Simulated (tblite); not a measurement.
C₅H₁₀NOS (doublet state).
Cartesian coordinates in Å at the GFN2-xTB level; atoms count from 1:
```xyz
18
C5H10NOS angstrom
C     -0.1980    0.7395   -1.8462
C      0.5461    0.1527   -0.8579
C      1.7479    0.6276   -0.3595
N      2.4188    0.0577    0.6846
S     -0.1570   -1.4068   -0.2193
O      0.9575   -2.1980    0.3488
C     -0.9720   -0.6374    1.2630
C     -2.1726    0.1809    0.8439
H     -1.0892    0.2679   -2.2138
H      0.0947    1.6745   -2.2881
H      2.1625    1.5400   -0.7689
H      2.1610   -0.9127    0.8623
H      3.3970    0.2783    0.7751
H     -1.2573   -1.4779    1.8949
H     -0.2231   -0.0395    1.7785
H     -2.8785   -0.4366    0.2925
H     -1.8659    1.0094    0.2082
H     -2.6805    0.5867    1.7164
```

Calculated harmonic vibrations of the isolated species, GFN2-xTB (tblite), most abundant isotopes, no scaling. The method is semi-empirical: single wavenumbers can be off by several per cent or more. One conformer, not necessarily the lowest. Open shells enter through the occupations alone, without spin polarisation, and single modes of such species can be off by tens of per cent.

Harmonic wavenumbers (cm⁻¹): 58.2, 87.2, 152.5, 195.2, 209.5, 240.9, 263.4, 289.2, 314.4, 384.3, 427.5, 486.8, 538.7, 551.0, 597.9, 655.2, 694.3, 705.8, 764.9, 789.9, 937.1, 981.8, 1007.6, 1044.1, 1082.3, 1097.6, 1211.3, 1225.6, 1241.3, 1273.9, 1330.8, 1408.6, 1434.7, 1449.3, 1471.1, 1492.2, 1496.8, 1573.9, 3001.6, 3012.0, 3028.2, 3032.8, 3038.2, 3039.1, 3118.7, 3158.6, 3254.1, 3484.2.

A = 2078, B = 1538, C = 1239 MHz; mass 132.048 u (most abundant isotopes); point group C1, symmetry number 1; spin multiplicity 2.

Q: Zero-point energy?

A: ½Σν̃ = 31167 cm⁻¹ = 372.84 kJ/mol.

Q: Give the ideal-gas entropy at 273.15 K and 1 bar in the rigid-rotor, harmonic-oscillator model (classical rotation).

A: Translation 167.94, rotation 119.35, vibration 104.89, spin (R ln 2) 5.76: S = 397.9 J/(mol K).

Q: And Cp and H(273.15 K) − H(0)?

A: Cp = 154.47 J/(mol K), of which vibrations give 121.21 (their classical limit is 48 R = 399.1); H(273.15 K) − H(0) = 25.26 kJ/mol without the zero-point energy, 16.17 from vibrations.

Q: Which modes carry the vibrational entropy at 273.15 K?

A: 58.2 cm⁻¹: 18.18; 87.2 cm⁻¹: 14.86; 152.5 cm⁻¹: 10.36; 195.2 cm⁻¹: 8.44; 209.5 cm⁻¹: 7.90; 240.9 cm⁻¹: 6.87 J/(mol K); the other 42 give 38.29 together.

Q: What must be added to the electronic energy to get the Gibbs energy at 273.15 K and 1 bar?

A: ZPE + [H(273.15 K) − H(0)] − T·S = 372.84 + 25.26 − 108.70 = 289.40 kJ/mol.

Hindered rotation and anharmonicity are outside this model. Other conformers, if any are populated, would add a mixing term that is left out. The structure is chiral; the term R ln 2 for an equal mix with its mirror image is left out.

On one thread, Arm Neoverse V1 (aarch64), no GPU (shared host), this took 0.67 s. The figure is for the frequency step alone.
